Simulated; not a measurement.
Species: the nobelium ion No64+. Configuration: [Kr] 5s2 (not the ground configuration).

Method: Dirac Kohn-Sham, PBE, spin-unpolarised, spherical densities, point nucleus; computed with a radial shooting solver on a logarithmic mesh with Libxc functionals.

Energy parts (eV):
total: -904918.43
kinetic: 1224106.78
electron-nucleus: -2269412.79
Hartree: 151761.21
exchange-correlation: -11373.63

Orbitals (lengths in bohr, moments of r in powers of bohr; r(90%) holds 90 % of the orbital's charge):
\begin{tabular}{lrrrrr}
orbital & occ. & eigenvalue (eV) & r(90%) & <r> & small-component weight \\ \hline
1s1/2 & 2 & -153994.5 & 0.0217 & 0.01157 & 1.64e-01 \\
2s1/2 & 2 & -33165.32 & 0.0762 & 0.04766 & 3.95e-02 \\
2p1/2 & 2 & -32196.97 & 0.0653 & 0.03799 & 3.96e-02 \\
2p3/2 & 4 & -25687.41 & 0.0808 & 0.04966 & 3.19e-02 \\
3s1/2 & 2 & -11424.82 & 0.183 & 0.1235 & 1.41e-02 \\
3p1/2 & 2 & -11005.14 & 0.175 & 0.1152 & 1.40e-02 \\
3p3/2 & 4 & -9413.080 & 0.202 & 0.1349 & 1.18e-02 \\
3d3/2 & 4 & -8812.425 & 0.179 & 0.1154 & 1.16e-02 \\
3d5/2 & 6 & -8507.962 & 0.186 & 0.1210 & 1.11e-02 \\
4s1/2 & 2 & -5419.120 & 0.352 & 0.2479 & 6.37e-03 \\
4p1/2 & 2 & -5231.559 & 0.349 & 0.2426 & 6.27e-03 \\
4p3/2 & 4 & -4686.499 & 0.388 & 0.2712 & 5.54e-03 \\
4d3/2 & 0 & -4420.397 & 0.375 & 0.2573 & 5.35e-03 \\
4d5/2 & 0 & -4314.265 & 0.385 & 0.2648 & 5.18e-03 \\
5s1/2 & 2 & -3137.395 & 0.586 & 0.4216 & 3.52e-03 \\
5p1/2 & 0 & -3045.570 & 0.588 & 0.4197 & 3.46e-03 \\
5p3/2 & 0 & -2801.369 & 0.637 & 0.4571 & 3.15e-03 \\
\end{tabular}

The highest occupied level is 5s1/2 at -3137.4 eV. The configuration is held as typed, so some empty levels lie below it. Summed over all electrons, <r^2> = 1.343 bohr^2, which gives a Langevin (diamagnetic) susceptibility term of -1.06 x 10^-6 cm^3/mol. The density falls to 0.001 e/bohr^3 at r = 0.92 bohr.

Timing: the run behind this took 0.08 s (wall time) on one thread (processor not recorded).
